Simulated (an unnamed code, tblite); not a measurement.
InEt3 adduct: gap (eV) at several levels, gas phase, relaxed structures; the unnamed code, xTB through tblite. Core potentials for In in the def2 sets, no spin–orbit coupling. The structures are stationary points that may keep the symmetry of their start.

| species | state | geometry | GFN1-xTB | GFN2-xTB | PBE-D4/def2-SVP | PBE-D4/def2-TZVP | r2SCAN-D4/def2-TZVP | PBE0-D4/def2-SVP |
| --- | --- | --- | --- | --- | --- | --- | --- | --- |
| In(H2S)Et3 (C6H17InS) | singlet | r2SCAN-D4/def2-SVP | 4.65 | 3.16 | 4.00 | 3.70 | 4.16 | 6.16 |
| In(AsMe3)Et3 (C9H24AsIn) | singlet | r2SCAN-D4/def2-SVP | 4.51 | 4.43 | 4.63 | 4.44 | 4.90 | 6.59 |

Problem. Estimate the rows for In(PH3)Et3 (C6H18InP) (singlet, r2SCAN-D4/def2-SVP geometry).

Solution. 
```csv
species,state,geometry,GFN1-xTB,GFN2-xTB,PBE-D4/def2-SVP,PBE-D4/def2-TZVP,r2SCAN-D4/def2-TZVP,PBE0-D4/def2-SVP
In(PH3)Et3 (C6H18InP),singlet,r2SCAN-D4/def2-SVP,4.25,3.28,4.26,4.06,4.48,6.29
```

Over the 3 species that have every level, the mean is 4.47 at GFN1-xTB, 3.62 at GFN2-xTB, 4.30 at PBE-D4/def2-SVP, 4.07 at PBE-D4/def2-TZVP, 4.51 at r2SCAN-D4/def2-TZVP, 6.34 at PBE0-D4/def2-SVP. Orbital gaps grow with the share of exact exchange and aren't one observable across functionals.
